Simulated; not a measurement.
Reactions of CH8BClSi2, SMILES `BC([SiH3])[SiH2]Cl`.

Gas-phase electronic energies from the program, PBE0-D4/def2-TZVP geometries. CBS: MP2 limit from def2 TZ/QZ plus the TZ coupled-cluster correction, frozen cores. This one scheme is used for every species. For Ga outer-core shells are correlated without core-valence functions, which leaves a few kJ/mol of doubt a bond. Scalar relativity is left out up to krypton. Each species was taken in one conformer, which may not be the lowest. Close contacts that the SMILES don't draw, and that count in the energies: S···B 2.10 Å in `BC([SiH3])=S`.

(1) Order these by ΔE at CCSD(T)/CBS, lowest first. (Best estimate.)
A. `BC([SiH3])[SiH2]Cl` + H–F → `FC([SiH3])[SiH2]Cl` + BH₃
B. `BC([SiH3])[SiH2]Cl` + H₂ → `BC[SiH2]Cl` + SiH₄
C. `BC([SiH3])[SiH2]Cl` + `NC([SiH3])=S` → `BC([SiH3])=S` + `NC([SiH3])[SiH2]Cl`
D. `BC([SiH3])[SiH2]Cl` + `C=[CH][AlH2]` → `B[C](=C)[AlH2]` + `[SiH3]C[SiH2]Cl`
E. `BC([SiH3])[SiH2]Cl` → `BC[SiH3]` + `[SiH]Cl`
F. `BC([SiH3])[SiH2]Cl` + `[SiH3][GaH][SH]` → `[SiH3][S][GaH][SiH3]` + `BC[SiH2]Cl`

Largest T1 diagnostic: 0.020, for `BC([SiH3])=S`.

Answers

(1) F (-42.9 kJ/mol), B (-2.1 kJ/mol), D (+11.8 kJ/mol), C (+113.0 kJ/mol), A (+179.2 kJ/mol), E (+218.6 kJ/mol).

Wall times of runs on species here (2 to 13 atoms): PBE0-D4/def2-TZVP relaxation (17 runs), 0.15 s to 2.7 min each; PBE0-D4/def2-TZVP vibrational analysis (14 runs), 0.15 s to 3.5 min each. They ran on 2 to 4 threads of various Arm Neoverse and Intel Xeon processors (where recorded). Some hosts were shared, and the program was a development build.
